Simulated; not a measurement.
Reactions of `CO[SiH2][SiH2]O`.

Program: an electronic-structure code. Geometries: PBE0-D4/def2-TZVP. ΔE: electronic, gas phase. CCSD(T)/CBS adds triple-zeta CCSD(T) − MP2 to the extrapolated MP2 energy (def2 sets, frozen cores). This one scheme is used for every species. DFT in def2-TZVPP. B3LYP here is the variant with VWN-RPA as its local correlation; programs differ in this. For Ge outer-core shells are correlated without core-valence functions, which leaves a few kJ/mol of doubt a bond. Scalar relativity is left out up to krypton. Each species was taken in one conformer, which may not be the lowest.

```csv
reaction,ωB97M-V (eV),B3LYP-D4 (eV),PBE-D4 (eV),CCSD(T)/CBS(def2) (eV)
`CO[SiH2][SiH2]O` + `[SiH3]P` → `O[SiH2][SiH2]P` + `CO[SiH3]`,-0.13,-0.13,-0.13,-0.14
`CO[SiH2][SiH2]O` + `[CH3][AlH][OH]` → `[CH3][AlH][O][SiH2]O` + `CO[SiH3]`,-1.58,-1.53,-1.26,-1.55
`CO[SiH2][SiH2]O` + `F[CH2][ZnH]` → `O[SiH2][SiH2][ZnH]` + `COCF`,0.41,0.43,0.24,0.44
`CO[SiH2][SiH2]O` + `CO[SiH](C)F` → `C[SiH](F)O[SiH2]O` + `CO[SiH2]C`,-2.60,-2.49,-2.28,-2.59
`CO[SiH2][SiH2]O` + `CNC1=CB1` → `O[SiH2]NC1=CB1` + `CO[SiH2]C`,-1.65,-1.52,-1.35,-1.63
`CO[SiH2][SiH2]O` + `C[SiH](Cl)CN` → `C[SiH](Cl)[SiH2]O` + `CO[SiH2]CN`,-0.05,-0.06,-0.06,-0.04
`CO[SiH2][SiH2]O` + `[OH][GeH]([F])[GeH3]` → `O[SiH2][SiH2][GeH3]` + `C[O][GeH]([OH])[F]`,0.35,0.39,0.30,0.31
`CO[SiH2][SiH2]O` + `BN[SiH2]C` → `BN[SiH2]OC` + `C[SiH2][SiH2]O`,-0.18,-0.17,-0.18,-0.18
`CO[SiH2][SiH2]O` + `[SH][GeH3]` → `O[SiH2][S][GeH3]` + `CO[SiH3]`,-0.96,-0.88,-0.80,-0.94
`CO[SiH2][SiH2]O` + `OB1SC1F` → `CO[SiH2][SiH](O)F` + `OB1CS1`,-2.45,-2.41,-2.25,-2.53
```

Largest T1 diagnostic: 0.015, for `OB1SC1F`.

Wall times of runs on species here (6 to 14 atoms): PBE-D4/def2-TZVPP single point (28 runs), 0.95 to 4.6 s each on 2 to 4 threads, plus one NVIDIA H100 GPU for 3 of the runs; PBE0-D4/def2-TZVP vibrational analysis (16 runs), 33 s to 3.8 min each on 2 to 4 threads. They ran on various AMD EPYC, Arm Neoverse and Intel Xeon processors (where recorded). Some hosts and some GPUs were shared with other jobs. The program was a development build.
